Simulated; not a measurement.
Basis-set extrapolation for `N#CC=C(C#N)C#N` (PBE0-D4/def2-TZVP geometry, frozen core, the Gaussian-basis code of the program). Multiplicity 1, RHF reference.

```json
{"": "HF", "def2-TZVPP": "-353.332539", "def2-QZVPP": "-353.345872"}
{"": "MP2 correlation", "def2-TZVPP": "-1.302698", "def2-QZVPP": "-1.387036"}
{"": "CCSD(T) correlation", "def2-TZVPP": "-1.375171", "def2-QZVPP": "not run"}
```

Energies in hartree. Use E(X) = E(∞) + A·exp(−7.88·√X) for Hartree–Fock and E(X) = E(∞) + B·X^(−2.97) for correlation, with X = 3 and 4, and add CCSD(T) minus MP2 of the smaller set to the MP2 limit.

What is the CCSD(T) energy at the basis-set limit?

HF limit: -353.345872 + (-0.013333) × 0.13774 = -353.34771. MP2 limit: -1.387036 + (-0.084338) × 0.74074 = -1.44951. Higher-order term: -1.375171 − (-1.302698) = -0.07247. Total: -354.86969 hartree, 4.41 eV below CCSD(T)/def2-TZVPP.

Wall times of runs on this molecule (9 atoms): PBE0-D4/def2-TZVPP single point, 3.3 s; CCSD(T)/def2-TZVPP single point, 4.8 min. They ran on 4 threads of Arm Neoverse V1. The hosts were shared, and the program was a development build.
